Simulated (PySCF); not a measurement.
Correlation energy of B⁻ (boron, charge -1)

[He] 2s2 2p2, high-spin 3P determinant. All numbers are calculated (PySCF 2.14, the non-relativistic Hamiltonian (point nucleus), in aug-cc-pVDZ). Frozen: 1s2; 4 electrons correlated.

| level | correlation energy (mhartree) |
| --- | --- |
| CCSD | -75.25 |
| (T) | -2.59 |
| CCSD(T) | -77.84 |
| CCSDT | -78.80 |
| FCI | -78.94 |

Diagnostics: T1 = 0.023, D1 = 0.0413, largest double amplitude 0.116, weight of the Hartree-Fock determinant in FCI 0.8973 (33880 determinants).

**Question.** Is a single reference adequate?

**Answer.** Mostly. T1 lies below 0.03, but a double amplitude of this size points to a near-degeneracy that CCSD handles and MP2 describes poorly.
